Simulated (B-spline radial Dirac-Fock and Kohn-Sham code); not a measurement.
**The K-LL Auger spectrum of Np⁺**

System: neptunium as Np⁺, [Rn] 5f4 6d2 (an excited configuration).

Method: Dirac-Fock (average of configuration) total-energy differences with a finite nucleus, the Breit interaction including its frequency dependence, and self-energy and vacuum-polarisation corrections. Computed with an atomic code on a B-spline grid. The two-hole levels come from diagonalising the Coulomb interaction among the jj configurations; intensities are independent-particle Coulomb rates. Kinetic energies are from the vacuum level. The model has no electron correlation. Open outer shells are spectators and are not coupled to the holes. The rates lack the Breit term, which in heavy atoms raises K-L1L1 and K-L1L2. Labels follow the leading weight; the literature often keeps the label of the LS limit.

| kinetic energy (eV) | J | leading jj holes (weight) | leading LS term (weight) | intensity (%) |
| --- | --- | --- | --- | --- |
| 73457.8 | 0 | L1L1 (1.00) | ¹S0 (1.00) | 16.0 |
| 74290.8 | 1 | L1L2 (1.00) | ³P1 (0.65) | 22.9 |
| 74345.9 | 0 | L1L2 (1.00) | ³P0 (1.00) | 4.2 |
| 75023.1 | 0 | L2L2 (1.00) | ³P0 (0.66) | 2.3 |
| 78266.7 | 1 | L1L3 (1.00) | ¹P1 (0.65) | 10.6 |
| 78377.7 | 2 | L1L3 (1.00) | ³P2 (1.00) | 3.2 |
| 79091.3 | 2 | L2L3 (1.00) | ¹D2 (0.67) | 30.9 |
| 79123.8 | 1 | L2L3 (1.00) | ³P1 (1.00) | 0.2 |
| 83065.8 | 0 | L3L3 (1.00) | ¹S0 (0.66) | 0.9 |
| 83132.4 | 2 | L3L3 (1.00) | ³P2 (0.67) | 8.7 |

The strongest line, by its leading LS label ¹D2, lies at 79091.3 eV. The mean weight of the leading component is 1.00 in jj and 0.80 in LS coupling, so jj labels describe these levels better.
